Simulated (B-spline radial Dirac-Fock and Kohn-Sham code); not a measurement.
## Core and valence levels of Pa

System: neutral protactinium, configuration [Rn] 5f2 7s2 7p1 (an excited configuration); nuclear rms radius 5.6995 fm (A = 231).

Calculated with an atomic code on a B-spline grid, using Dirac-Fock (average of configuration) total-energy differences with a finite nucleus, the Breit interaction including its frequency dependence, and self-energy and vacuum-polarisation corrections. Correlation energy is missing from these numbers. Energies are counted from the vacuum level.

All terms are in eV, carry their sign (relaxation lowers the binding energy) and add up to the binding energy; ⟨r⟩ is the mean radius of the orbital in the initial state.

```
subshell  −ε (Koopmans)  relaxation    Gaunt  retardation  self-energy  vacuum polarisation  binding energy  ⟨r⟩ (bohr)
       K       113414.0     -104.75  -511.18        49.28      -326.47                80.27        112601.1       0.014
      L1        21282.3      -63.17   -61.62         4.74       -52.92                12.51         21121.8       0.057
      L2        20486.7      -68.93  -104.19        10.06        -4.30                 1.39         20320.8       0.047
      L3        16857.1      -63.06   -66.41        15.71        -4.79                -0.38         16738.2       0.057
      M1         5436.7      -36.19   -12.02         0.91       -12.41                 2.91          5379.9       0.149
      M2         5076.3      -37.76   -20.47         1.62        -1.30                 0.35          5018.7       0.141
      M3         4233.6      -34.53   -12.55         3.14        -1.24                -0.12          4188.3       0.159
      M4         3663.7      -38.20    -9.08         0.87         0.83                -0.14          3618.0       0.137
      M5         3493.1      -37.13    -6.32         0.96         0.39                -0.13          3450.9       0.143
      N1         1421.7      -17.24    -2.66         0.20        -3.26                 0.77          1399.5       0.326
      N2         1258.7      -17.39    -4.67         0.35        -0.26                 0.08          1236.9       0.324
      N3         1037.5      -15.69    -2.54         0.73        -0.25                -0.04          1019.8       0.359
      N4          776.3      -15.94    -1.38         0.10         0.26                -0.05           759.3       0.357
      N5          735.2      -15.43    -0.73         0.13         0.16                -0.04           719.3       0.367
      N6          391.1      -16.16     0.19        -0.10         0.23                -0.04           375.3       0.359
      N7          380.7      -15.89     0.48        -0.10         0.19                -0.03           365.3       0.364
      O1          328.9       -7.48    -0.51         0.03        -0.76                 0.18           320.4       0.687
      O2          263.8       -7.22    -0.91         0.05        -0.02                 0.01           255.8       0.716
      O3          212.6       -6.42    -0.41         0.14        -0.02                -0.02           205.9       0.792
      O4          113.9       -5.69    -0.09         0.00         0.09                -0.02           108.2       0.893
      O5          106.2       -5.46     0.02         0.00         0.07                -0.01           100.8       0.921
    O6,7          10.12       -2.84     0.13        -0.02         0.05                -0.01            7.42       1.524
      P1          58.33       -2.42    -0.07         0.00        -0.14                 0.03           55.74       1.530
      P2          37.32       -2.24    -0.13         0.00         0.01                 0.00           34.96       1.698
      P3          28.23       -1.85    -0.04         0.02         0.01                -0.01           26.37       1.921
      Q1           6.90       -0.33     0.00         0.00        -0.01                 0.00            6.56       4.159
    Q2,3           3.65       -0.10     0.00         0.00         0.00                 0.00            3.54       6.007
```

For the deepest level, K (1s), the Breit terms make up -0.410 % of the binding energy, QED -0.219 % and orbital relaxation -0.093 %.

Spin-orbit splittings: 2p 3582.6 eV, 3p 830.4 eV, 3d 167.1 eV, 4p 217.1 eV, 4d 40.03 eV, 4f 9.94 eV, 5p 49.89 eV, 5d 7.41 eV.
